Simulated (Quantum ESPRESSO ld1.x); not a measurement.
The numbers below are computed, except where a source is named.
All-electron atom: Fr IV in [Hg] 6p4. Code: ld1.x of Quantum ESPRESSO 7.5. Model: non-relativistic Kohn-Sham, PBEsol, spin-unpolarised, spherical densities, point nucleus; relativity is left out, which matters for an element this heavy.

Normalised radial functions P(r) = r R(r), r in bohr:

```
   r/bohr * 5d, o 6s (the largest magnitude, 0.991, reaches the edge; | marks zero, & curves that meet)
0.0009248                             *o
 0.001495                             *o
 0.002396                             *o
 0.003841                             * o
 0.006208                             *  o
 0.009953                             *  o
  0.01596                             |*o
  0.02579                            o| *
  0.04134                         o   |    *
  0.06628                          o  |         *
   0.1071                             |   o      *
   0.1717                             *   o
   0.2753             *       o       |
   0.4449                         *   o
   0.7133                             |            o            *
    1.143                    o        |                          *
    1.848     o                       |        *
    2.963                   o         |*
     4.75                            o*
    7.676                             &
    12.31                             &
```

5d: eigenvalue -90.887 eV, 2 radial nodes at r = 0.171, 0.473 bohr, <r> = 1.02 bohr, 90 % of the charge inside 1.49 bohr. 6s: eigenvalue -47.446 eV, 5 radial nodes at r = 0.0221, 0.0819, 0.203, 0.444, 0.984 bohr, <r> = 1.90 bohr, 90 % of the charge inside 2.69 bohr.

The calculation behind this took 1.1 s of wall time on one thread (processor not recorded).
